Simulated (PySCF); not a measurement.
MP for M along the alkali metals

CCSD(T) with triple-zeta basis sets in PySCF, for the lowest determinant that a PBE0 search found; no spin–orbit coupling. De refers to high-spin ground-configuration atoms.

| M | basis | reference, frozen orbitals | state (unpaired electrons) | Re (Å) | ωe (cm⁻¹) | De (eV) |
| --- | --- | --- | --- | --- | --- | --- |
| Li | x2c-TZVPPall | UHF, 5 | triplet (π ↑↑) | 2.334 | 489 | 1.55 |
| Na | x2c-TZVPPall | UHF, 6 | triplet (π ↑↑) | 2.657 | 277 | 1.12 |
| K | def2-TZVPP | UHF, 10 | triplet (π ↑↑) | 3.056 | 213 | 1.03 |
| Cs | def2-TZVPP | UHF, 5 | triplet (π ↑↑) | 3.322 | 162 | 1.03 |
| Fr | cc-pVTZ-X2C/cc-pVTZ-DK | UHF, 39 | triplet (π ↑↑) | 3.354 | 155 | 1.00 |

The shortest bond is that of LiP (2.334 Å), the longest that of FrP (3.354 Å).

The rows differ in basis set, which adds steps of its own.

Down a group the atoms grow and get heavier, so bonds lengthen and wavenumbers fall; this series shows no clear exception.

Correlated steps freeze the inner cores (5 to 39 orbitals); shallow outer-core shells are correlated. Spin–orbit coupling is left out, which matters for elements this heavy, above all for dissociation energies. States were picked by a PBE0 search and need not be the measured ground states.
